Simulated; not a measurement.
The gradient vanishes at this geometry of AlCl(OH)2.

```xyz
6

Al    -0.2682     0.0000     0.1764
Cl    -1.4871     0.0000     1.8731
O     -1.0237     0.0000    -1.3345
H     -0.5220     0.0000    -2.1536
O      1.4205     0.0000     0.2979
H      1.8806     0.0000     1.1407
```
Charge 0, spin multiplicity 1.

### Question
A frequency calculation with frozen-core MP2/def2-TZVP, restricted as run follows. What does it show?

### Answer
Minimum. Modes (cm⁻¹): 184, 215, 263, 342, 364, 494 (the lowest ones).
